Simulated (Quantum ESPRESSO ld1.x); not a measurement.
Species: No+. Configuration: [Rn] 5f14 7s1. Calculated with ld1.x of Quantum ESPRESSO 7.5: Dirac Kohn-Sham, LDA (Slater exchange, Perdew-Zunger correlation), spin-unpolarised, spherical densities, point nucleus.

Unscreened Slater integrals over Kohn-Sham orbitals (hartree). Large and small components are both included.

F0(7s1/2,7s1/2): 0.26788
F0(7s1/2,5f7/2): 0.33956
G3(7s1/2,5f7/2): 0.018814
F0(7s1/2,5f5/2): 0.34069
G3(7s1/2,5f5/2): 0.017076
F0(7s1/2,6p3/2): 0.32633
G1(7s1/2,6p3/2): 0.046263
F0(7s1/2,6p1/2): 0.33364
G1(7s1/2,6p1/2): 0.020676
F0(5f7/2,5f7/2): 0.85093
F2(5f7/2,5f7/2): 0.41394
F4(5f7/2,5f7/2): 0.26842
F6(5f7/2,5f7/2): 0.19656
F0(5f7/2,5f5/2): 0.86770
F2(5f7/2,5f5/2): 0.42307
F4(5f7/2,5f5/2): 0.27471
G2(5f7/2,5f5/2): 0.42225
G4(5f7/2,5f5/2): 0.27428
G6(5f7/2,5f5/2): 0.20101
F0(5f7/2,6p3/2): 0.63148
F2(5f7/2,6p3/2): 0.26027
G2(5f7/2,6p3/2): 0.16127
G4(5f7/2,6p3/2): 0.11868
F0(5f7/2,6p1/2): 0.72961
G4(5f7/2,6p1/2): 0.17693
F0(5f5/2,5f5/2): 0.88530
F2(5f5/2,5f5/2): 0.43319
F4(5f5/2,5f5/2): 0.28177
F0(5f5/2,6p3/2): 0.63797
F2(5f5/2,6p3/2): 0.25706
G2(5f5/2,6p3/2): 0.15203
G4(5f5/2,6p3/2): 0.11302
F0(5f5/2,6p1/2): 0.73952
G2(5f5/2,6p1/2): 0.23847
F0(6p3/2,6p3/2): 0.54690
F2(6p3/2,6p3/2): 0.29650
F0(6p3/2,6p1/2): 0.59638
G2(6p3/2,6p1/2): 0.29036
F0(6p1/2,6p1/2): 0.66865

Cost: the calculation behind this took 1.8 s (wall time) on one thread (processor not recorded).
